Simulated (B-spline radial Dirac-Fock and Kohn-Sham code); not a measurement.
**Ionisation of each subshell: U²⁸⁺**

System: U²⁸⁺, configuration 1s2 2s2 2p6 3s2 3p6 3d10 4s2 4p6 4d10 4f14 5s2 5p2; nuclear rms radius 5.8571 fm (A = 238).

Input of the calculation (task.json; shells as n, l, electrons):

```json
{"items": [{
  "Z": 92,
  "q": 28,
  "cfg": [[1, 0, 2], [2, 0, 2], [2, 1, 6], [3, 0, 2], [3, 1, 6], [3, 2, 10], [4, 0, 2], [4, 1, 6], [4, 2, 10], [4, 3, 14], [5, 0, 2], [5, 1, 2]],
  "A": 238,
  "rrms": 5.8571,
  "do": ["binding"]
}]}
```

Launch: `python xray_run.py task.json out`

Level of theory: Dirac-Fock (average of configuration) total-energy differences with a finite nucleus, the Breit interaction including its frequency dependence, and self-energy and vacuum-polarisation corrections; a radial finite-basis atomic code. The model has no electron correlation. Energies are counted from the vacuum level.

All terms are in eV, carry their sign (relaxation lowers the binding energy) and add up to the binding energy; ⟨r⟩ is the mean radius of the orbital in the initial state.

| subshell | −ε (Koopmans) | relaxation | Breit | self-energy | vacuum polarisation | binding energy | ⟨r⟩ (bohr) |
| --- | --- | --- | --- | --- | --- | --- | --- |
| 1s | 117220.0 | -89.17 | -479.69 | -341.28 | 85.15 | 116395.0 | 0.014 |
| 2s | 22705.1 | -48.06 | -59.70 | -55.80 | 13.41 | 22554.9 | 0.057 |
| 2p1/2 | 21897.3 | -53.73 | -98.62 | -4.87 | 1.56 | 21741.6 | 0.046 |
| 2p3/2 | 18063.4 | -47.83 | -52.81 | -5.12 | -0.40 | 17957.2 | 0.056 |
| 3s | 6371.1 | -22.25 | -12.11 | -13.15 | 3.14 | 6326.8 | 0.147 |
| 3p1/2 | 6004.8 | -23.76 | -20.25 | -1.49 | 0.40 | 5959.7 | 0.138 |
| 3p3/2 | 5110.0 | -20.67 | -10.23 | -1.37 | -0.12 | 5077.6 | 0.156 |
| 3d3/2 | 4534.2 | -24.09 | -9.09 | 0.82 | -0.14 | 4501.7 | 0.135 |
| 3d5/2 | 4353.7 | -23.06 | -6.11 | 0.36 | -0.13 | 4324.8 | 0.140 |
| 4s | 2202.0 | -5.54 | -3.10 | -3.54 | 0.85 | 2190.7 | 0.318 |
| 4p1/2 | 2034.7 | -5.76 | -5.10 | -0.34 | 0.10 | 2023.6 | 0.317 |
| 4p3/2 | 1795.0 | -4.47 | -2.38 | -0.32 | -0.04 | 1787.8 | 0.350 |
| 4d3/2 | 1528.5 | -4.79 | -1.84 | 0.24 | -0.04 | 1522.1 | 0.345 |
| 4d5/2 | 1483.6 | -4.41 | -1.11 | 0.13 | -0.04 | 1478.2 | 0.356 |
| 4f5/2 | 1134.9 | -5.17 | -0.39 | 0.21 | -0.03 | 1129.6 | 0.340 |
| 4f7/2 | 1123.2 | -4.96 | -0.06 | 0.17 | -0.03 | 1118.3 | 0.345 |
| 5s | 987.3 | -0.58 | -0.97 | -1.07 | 0.26 | 984.9 | 0.623 |
| 5p | 873.7 | -0.45 | -0.99 | -0.09 | 0.00 | 872.1 | 0.689 |

For the deepest level, K (1s), the Breit terms make up -0.412 % of the binding energy, QED -0.220 % and orbital relaxation -0.077 %.

Spin-orbit splittings: 2p 3784.4 eV, 3p 882.1 eV, 3d 176.9 eV, 4p 235.8 eV, 4d 43.89 eV, 4f 11.24 eV.

Going to the tabulated ground configuration of the next ion removes an electron from O2,3 (5p), computed at 872.1 eV. NIST lists 930 ± 50 eV as the ionisation energy of this species (theoretical), +57.87 eV from the computed value. Where a p, d or f shell is open in either ion the computed value averages over both j values and all terms, while the table refers to the lowest levels; that difference holds spin-orbit splitting (largest in heavy or highly charged ions), term energies where several electrons share open shells, and correlation, and it can reach 10 % or more.
